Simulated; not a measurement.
Total energies of the cluster Si4C from the program at CCSD(T)/def2-TZVPP, gas phase (1 Eh = 27.2114 eV = 2625.5 kJ/mol). The reference geometry is relaxed at B3LYP-D4/def2-SVP.

```xyz
5

Si    1.481   -0.443    0.480
Si   -0.566    1.519   -1.061
Si   -0.327   -1.906   -0.130
Si   -0.181    1.007    1.256
C    -0.408   -0.177   -0.544
```

```csv
state,geometry,energy (Eh)
charge 0 singlet,reference,-1194.13874
charge 1 doublet,reference,-1193.84524
charge 0 triplet,relaxed at B3LYP-D4/def2-SVP,-1194.10645
charge 0 quintet,relaxed at B3LYP-D4/def2-SVP,-1194.03528
free Si atom (triplet),–,-288.92770
free C atom (triplet),–,-37.78103
```

Correlated methods freeze 21 core orbitals.

(1) Work out the vertical ionisation energy to the doublet.

(2) Which of the charge 0 states is lowest, and how far above it are the others?

(3) What is the binding energy per atom against free atoms?

(1) E(charge 1 doublet) − E(charge 0 singlet) = -1193.84524 − (-1194.13874) = 0.29350 Eh = 7.99 eV.

(2) The singlet. triplet: -1194.10645 − (-1194.13874) = 0.03229 Eh = 84.8 kJ/mol; quintet: -1194.03528 − (-1194.13874) = 0.10346 Eh = 271.6 kJ/mol. The triplet differs in its bonds from the reference. The quintet differs in its bonds from the reference.

(3) Atoms: 4 × (-288.92770) + 1 × (-37.78103) = -1193.49183 Eh. Binding: -1193.49183 − (-1194.13874) = 0.64691 Eh = 17.60 eV, or 3.52 eV for each of 5 atoms (no zero-point energy, no counterpoise term).

At CCSD(T)/def2-TZVPP T1 of the charge 0 singlet is large (up to 0.027), so the single-reference result is doubtful. At CCSD(T)/def2-TZVPP the restricted singlet (for correlated methods, its reference) is unstable: a solution with broken spin symmetry lies lower. At CCSD(T)/def2-TZVPP the charge 1 doublet is spin-contaminated (final ⟨S²⟩ up to 0.99, 0.75 for a pure state). 

The structure comes from a short search, and lower isomers may exist.

Run times: 4 timed runs behind this (CCSD(T)/def2-TZVPP single point; inputs of 5 atoms) took 26 s to 9.7 min of wall time each, on 4 threads of Arm Neoverse V1. Launch command: `dft run in.yaml --threads 4 --pin off --events-out ev --progress --plain --max-ram 4787MiB`. The hosts were shared with other jobs. The program was a development build.
